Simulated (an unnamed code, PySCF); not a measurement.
Gas-phase reaction (SMILES): OCl (HOCl) + [H][H] (H2) -> Cl (HCl) + O (H2O); energy of full hydrogenation.

Each molecule is optimised on its own at B3LYP-D3(BJ)/def2-TZVP (unnamed code). Cores are frozen in the correlated levels unless marked. No spin-orbit coupling. No relativistic terms. CBS marks a two-point X^-3 extrapolation of the correlation energy; Hartree-Fock from the larger set. Thermal terms are rigid-rotor harmonic-oscillator values from B3LYP-D3(BJ) frequencies (PySCF) at 298.15 K and 1 atm. 1 Eh = 627.5095 kcal/mol.

| species | E, CCSD(T)/CBS(aug-cc-pV(T+d)Z,aug-cc-pV(Q+d)Z) (unnamed code) (Eh) | E, wB97M-V/def2-TZVPD (unnamed code) (Eh) | H - E (Eh) | G - E (Eh) |
|---|---|---|---|---|
| OCl (HOCl) | -535.47498 | -535.96225 | 0.01698 | -0.00988 |
| [H][H] (H2) | -1.17444 | -1.16077 | 0.01336 | -0.00144 |
| Cl (HCl) | -460.37804 | -460.79070 | 0.01000 | -0.01120 |
| O (H2O) | -76.37513 | -76.43347 | 0.02495 | 0.00353 |

Problem. Work out ΔE and ΔH, ΔG, ΔS and the equilibrium constant at 298.15 K at the first level, then ΔH at the second.

Solution. 
1. ΔE = [(-460.37804) + (-76.37513)] - [(-535.47498) + (-1.17444)] = -0.10375 Eh = -65.1 kcal/mol at CCSD(T)/CBS(aug-cc-pV(T+d)Z,aug-cc-pV(Q+d)Z).
2. The terms H - E add up to 0.00461 Eh, so ΔH = (-0.10375 + (0.00461))×627.5095 = -62.2 kcal/mol.
3. The terms G - E add up to 0.00365 Eh, so ΔG = -62.8 kcal/mol, and ΔS = (0.00461 - (0.00365))×627509.5/298.15 = 2.0 cal/(mol K).
4. log10 K = -ΔG/(RT ln 10) = 46.0, with RT ln 10 = 1.3642 kcal/mol.
5. At wB97M-V/def2-TZVPD the same steps give ΔE = -63.5 and ΔH = -60.6 kcal/mol, a shift of +1.6 from the first level.
6. Tabulated enthalpies of formation (OCl (HOCl) -18.4 kcal/mol, ATcT 1.112; [H][H] (H2) 0.0 kcal/mol, zero by definition; Cl (HCl) -22.0 kcal/mol, ATcT 1.112; O (H2O) -57.8 kcal/mol, ATcT 1.112) give ΔH = -61.4, so the errors are -0.8 and +0.8 kcal/mol; the tables hold anharmonic motion, scalar relativity, which both levels lack, and core correlation, which the frozen-core level lacks.
